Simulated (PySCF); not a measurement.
## Steps of a relaxation of [NoO(OH)]−

[NoO(OH)]− (singlet). PySCF 2.14.0, RKS PBE0, No Stuttgart RSC 1997 with ECP60, O def2-SVP, H def2-SVP; non-relativistic Hamiltonian with scalar-relativistic core potentials where named; density fitting; no spin-orbit coupling. Origin of the start: template. Columns: position (Å) and force (eV/Å). Energies are counted from the last step; some of the 25 steps are shown. Forces carry noise of the integration grid, about 0.01 to 0.03 eV/Å.

Run from Python with OMP_NUM_THREADS=2. Where DIIS fails, smearing, a level shift and second-order steps follow.
It took 2.8 min on 2 threads of Arm Neoverse V1, on a shared host, from the converged density of the start.

```xyz
4
step 0  E = 0.425 eV
No    0.0285   -0.0003   -0.0968    -2.26   -0.02   -1.07
O     1.7698   -0.0003    0.6825     1.51    0.01    1.12
O    -2.0422   -0.0003    0.8299     0.31    0.04   -0.19
H    -3.0018    0.0903    0.8890     0.43   -0.03    0.15
```

```xyz
4
step 8  E = 0.090 eV
No   -0.0146   -0.0501   -0.3408    -0.54    0.01    0.07
O     1.4732    0.0302    0.9174     0.27    0.01    0.18
O    -1.9956    0.0327    0.5357    -0.40    0.00    0.11
H    -2.7087    0.0766    1.1923     0.67   -0.02   -0.35
```

```xyz
4
step 16  E = 0.012 eV
No   -0.0759   -0.0537   -0.4117    -0.03    0.00    0.05
O     1.2247    0.0425    1.0495     0.00    0.00   -0.01
O    -2.1042    0.0143    0.3532    -0.20    0.07    0.89
H    -2.2903    0.0863    1.3135     0.23   -0.07   -0.93
```

Task: Where does the relaxation end?

Result: It converges at step 24 in Cs:
```xyz
4
step 24  E = 0
No   -0.0944   -0.0549   -0.4196
O     1.1674    0.0449    1.0730
O    -2.1228    0.0151    0.3469
H    -2.1960    0.0842    1.3041
```

Task: How did the contacts change?

Result: 
```tsv
contact	start (Å)	end (Å)
No1–O2 (O)	1.908	1.957
No1–O3 (OH)	2.269	2.170
```


No other spin state of this charge was computed.
